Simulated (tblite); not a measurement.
Problem. What does the GFN2-xTB structure of InChI=1S/C5H13OP/c1-3-4-7(2)5-6/h6H,3-5H2,1-2H3 look like in three dimensions?

Solution. 
Z-matrix in Å and degrees, rows numbered from 1:
```
C 
C   1  1.5236
C   2  1.5250  1  111.33
P   3  1.8602  2  112.28  1  -176.60
C   4  1.8521  3   99.63  2   -80.53
C   4  1.8767  3   96.69  2  -178.66
O   6  1.4052  4  111.40  3   -69.54
H   1  1.0874  2  110.71  3  -179.63
H   1  1.0877  2  110.46  3    60.26
H   1  1.0881  2  110.47  3   -59.56
H   2  1.0928  1  109.37  3   121.22
H   2  1.0926  1  109.68  3  -121.07
H   3  1.0940  2  109.82  1   -58.23
H   3  1.0947  2  110.55  1    60.76
H   5  1.0894  4  111.30  3   -45.96
H   5  1.0876  4  109.22  3    75.18
H   5  1.0883  4  108.83  3  -166.78
H   6  1.0941  4  110.58  3    48.39
H   6  1.1008  4  108.74  3   167.51
H   7  0.9640  6  108.71  4   -59.18
```

P4 (phosphine phosphorus) is pyramidal (angles 99.6°, 96.8° and 96.7°, sum 293.2°, 0.92 Å off the plane of its three neighbours). The C–P distances run from 1.852 Å (P4–C5, drawn single) to 1.877 Å (P4–C6, drawn single), a spread of 0.025 Å. Of the pairs four or more bonds apart, O7···H13 is among the closest relative to their van der Waals radii: 2.79 Å, 102 % of the sum of Bondi's values. O7 (alcohol oxygen) is bent (angle 108.7°).

Structure optimised with GFN2-xTB, isolated species.

Point group: C1 (no symmetry element, even within 0.4 Å). Its GFN2-xTB frequencies are all real (lowest 54 cm⁻¹). One conformer, not necessarily the lowest (C1–C2–C3–P4 -177°, C2–C3–P4–C5 -81°, C3–P4–C6–O7 -70°, P4–C6–O7–H -59°). 3 starts were optimised and ended at 0.00, 0.15 and 4.81 kcal/mol (GFN2-xTB); the lowest of these is shown.

The numbers are calculated, not measured.
